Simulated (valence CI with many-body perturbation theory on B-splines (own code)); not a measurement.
# Sg⁷⁵⁺: electric-dipole lines

Method: valence CI with perturbative core correlation (CI+MBPT): three valence electrons over a frozen Dirac-Fock core [Ar] 3d10, radial functions for each j: 11 s, 11 p, 10 d, 8 f, 5 g, 2 h, with the one-electron correlation potential Σ1, the two-electron term Σ2, the three-electron term Σ3, Breit, model QED; selected CI, second order for the rest, scaled by the run's own slope (own B-spline code, finite nucleus).

No measured spectrum was set against this ion. As an estimate, large intervals hold to a few tenths of a per cent, small ones and those within an open d or f shell to about a per cent.

Lines 101 to 150 of 545 in falling wavelength, among levels below 2736.2 eV, chosen from the strongest by gf and those to the six lowest levels. Wavelengths and rates use the calculated energies. Electric multipoles are in the length gauge with retardation, E1 and E2 with the static RPA response of the core. Weak lines are less certain than strong ones. Lines between different terms over intervals too small for the method are left out, as are lines whose strength nearly cancels. Where a level lies close to another of its J and parity, the split of strength between their lines is uncertain. The highest levels of a list are the least certain.

Levels are named by their leading jj configuration (3d3/2^4 stands for four electrons in 3d with j = 3/2), which in mixed levels can hold well under half, so a name can repeat and another be missing. Letters in brackets count levels of one name in rising energy.

```csv
λ vac (Å),Upper,Lower,A (s⁻¹),S (a.u.)
37.26,(4s 4p3/2 4f7/2) J=9/2 [b],(4s 4p3/2 4d5/2) J=7/2 [b],5.14e+11,1.31e-01
37.08,(4s 4p3/2 4f7/2) J=3/2,(4s 4p3/2 4d5/2) J=3/2 [a],2.96e+11,2.98e-02
36.98,(4s 4d3/2 4f7/2) J=9/2 [a],(4s 4d3/2 4d5/2) J=7/2 [a],3.52e+11,8.79e-02
36.98,(4s 4d5/2 4f7/2) J=11/2 [b],(4s 4d5/2^2) J=9/2,1.23e+12,3.69e-01
36.95,(4s 4p3/2 4f7/2) J=5/2 [a],(4s 4p3/2 4d5/2) J=5/2 [a],2.28e+11,3.41e-02
36.78,(4p1/2 4p3/2 4f7/2) J=11/2,(4p1/2 4p3/2 4d5/2) J=9/2,5.64e+11,1.66e-01
36.67,(4p1/2 4p3/2 4f7/2) J=9/2 [a],(4p1/2 4p3/2 4d5/2) J=7/2 [a],7.02e+11,1.71e-01
36.58,(4p1/2 4p3/2 4f7/2) J=9/2 [b],(4p1/2 4p3/2 4d5/2) J=9/2,1.48e+11,3.57e-02
36.51,(4s 4d3/2 4f7/2) J=11/2,(4s 4p3/2 4f5/2) J=9/2,3.49e+11,1.01e-01
36.39,(4s 4p3/2 4f7/2) J=11/2,(4s 4p3/2 4d5/2) J=9/2,6.90e+11,1.97e-01
36.26,(4p1/2 4p3/2 4f7/2) J=7/2 [a],(4p1/2 4p3/2 4d5/2) J=7/2 [a],1.44e+11,2.72e-02
36.23,(4p1/2 4p3/2 4f7/2) J=5/2 [b],(4p1/2 4p3/2 4d5/2) J=5/2 [a],2.04e+11,2.88e-02
35.86,(4s 4p3/2 4f7/2) J=9/2 [b],(4s 4p3/2 4d5/2) J=7/2 [a],2.27e+11,5.17e-02
35.73,(4s 4p3/2 4f7/2) J=9/2 [a],(4s 4p3/2 4d5/2) J=9/2,2.07e+11,4.65e-02
32.95,(4s 4d5/2 4f5/2) J=11/2,(4s 4p3/2 4f7/2) J=9/2 [a],1.89e+11,4.01e-02
32.54,(4s 4p1/2 4d5/2) J=5/2 [a],(4s 4p1/2 4p3/2) J=3/2 [b],1.80e+10,1.84e-03
32.22,(4s 4p3/2 4d5/2) J=3/2 [a],(4s 4p3/2^2) J=3/2,5.92e+11,3.91e-02
32.20,(4s 4d5/2 4f7/2) J=5/2,(4s 4p3/2 4f7/2) J=5/2 [b],4.55e+11,4.50e-02
32.20,(4s 4d3/2 4d5/2) J=7/2 [b],(4s 4p3/2 4d3/2) J=5/2 [b],1.93e+11,2.55e-02
32.06,(4s 4d5/2^2) J=5/2,(4s 4p3/2 4d5/2) J=3/2 [b],6.44e+11,6.28e-02
32.01,(4s 4d5/2 4f7/2) J=7/2 [a],(4s 4p3/2 4f7/2) J=7/2 [b],5.44e+11,7.05e-02
31.97,(4s 4d5/2 4f7/2) J=11/2 [a],(4s 4p3/2 4f7/2) J=9/2 [b],1.07e+12,2.07e-01
31.95,(4s 4d5/2 4f5/2) J=9/2 [b],(4s 4p3/2 4f7/2) J=7/2 [a],8.38e+11,1.35e-01
31.74,(4p1/2 4d3/2 4d5/2) J=7/2 [a],(4p1/2 4p3/2 4d3/2) J=7/2,3.24e+11,4.09e-02
31.62,(4p1/2 4d5/2^2) J=3/2,(4p1/2 4p3/2 4d5/2) J=1/2,8.21e+11,5.13e-02
31.59,(4s 4d5/2^2) J=9/2,(4s 4p3/2 4d5/2) J=7/2 [b],1.00e+12,1.56e-01
31.56,(4p1/2 4d3/2 4d5/2) J=9/2,(4p1/2 4p3/2 4d3/2) J=7/2,2.27e+11,3.52e-02
31.56,(4s 4d3/2 4d5/2) J=5/2 [b],(4s 4p3/2 4d3/2) J=5/2 [b],5.00e+11,4.65e-02
31.55,(4s 4d5/2^2) J=3/2,(4s 4p3/2 4d5/2) J=5/2 [b],4.51e+11,2.79e-02
31.52,(4p1/2 4d3/2 4f5/2) J=3/2,(4p1/2 4d3/2^2) J=3/2,3.53e+11,2.18e-02
31.52,(4s 4d5/2^2) J=7/2,(4s 4p3/2 4d5/2) J=5/2 [b],2.72e+12,3.36e-01
31.49,(4p1/2 4d5/2^2) J=5/2,(4p1/2 4p3/2 4d5/2) J=3/2 [b],8.72e+11,8.06e-02
31.49,(4s 4d5/2 4f5/2) J=5/2 [b],(4s 4p3/2 4f5/2) J=3/2 [b],6.77e+11,6.26e-02
31.41,(4p1/2 4d3/2 4d5/2) J=5/2 [b],(4p1/2 4p3/2 4d3/2) J=5/2 [b],3.51e+11,3.22e-02
31.41,(4s 4d3/2 4d5/2) J=7/2 [a],(4s 4p3/2 4d3/2) J=7/2,2.78e+11,3.40e-02
31.40,(4p1/2 4d5/2^2) J=7/2,(4p1/2 4p3/2 4d5/2) J=5/2 [b],2.33e+12,2.85e-01
31.39,(4s 4d5/2 4f5/2) J=9/2 [b],(4s 4p3/2 4f5/2) J=7/2 [b],1.66e+12,2.53e-01
31.39,(4s 4d5/2 4f7/2) J=11/2 [b],(4s 4p3/2 4f7/2) J=9/2 [b],3.02e+11,5.53e-02
31.30,(4p1/2 4p3/2 4d5/2) J=5/2 [a],(4p1/2 4p3/2^2) J=5/2,4.85e+11,4.41e-02
31.30,(4s 4d5/2 4f5/2) J=7/2 [b],(4s 4p3/2 4f5/2) J=5/2 [b],1.39e+12,1.68e-01
31.30,(4p1/2 4d5/2^2) J=9/2,(4p1/2 4p3/2 4d5/2) J=7/2 [b],2.34e+12,3.53e-01
31.22,(4s 4d5/2 4f5/2) J=3/2 [b],(4s 4p3/2 4f5/2) J=3/2 [b],5.49e+11,3.30e-02
31.15,(4s 4d5/2^2) J=3/2,(4s 4p3/2 4d5/2) J=3/2 [b],8.12e+11,4.85e-02
31.08,(4s 4d5/2 4f7/2) J=7/2 [b],(4s 4p3/2 4f7/2) J=7/2 [b],4.89e+11,5.80e-02
31.04,(4s 4d3/2 4d5/2) J=5/2 [b],(4s 4p3/2 4d3/2) J=3/2 [b],2.60e+11,2.30e-02
31.04,(4s 4p1/2 4d5/2) J=5/2 [a],(4s 4p1/2 4p3/2) J=5/2,5.01e+10,4.44e-03
31.03,(4p1/2 4p3/2 4d5/2) J=3/2 [a],(4p1/2 4p3/2^2) J=3/2,8.64e+11,5.10e-02
31.00,(4s 4d3/2 4f7/2) J=7/2 [b],(4p1/2 4p3/2 4d5/2) J=5/2 [b],3.46e+11,4.07e-02
30.99,(4s 4d5/2 4f5/2) J=11/2,(4s 4d3/2 4d5/2) J=9/2,2.41e+12,4.26e-01
30.99,(4p1/2 4d5/2^2) J=5/2,(4p1/2 4p3/2 4d5/2) J=7/2 [b],3.59e+11,3.16e-02
```

Time and hardware: the run behind this needed 2.1 min on one thread of Intel Xeon Platinum 8259CL (Skylake/Cascade Lake). The host was shared with other jobs, which can slow a run.
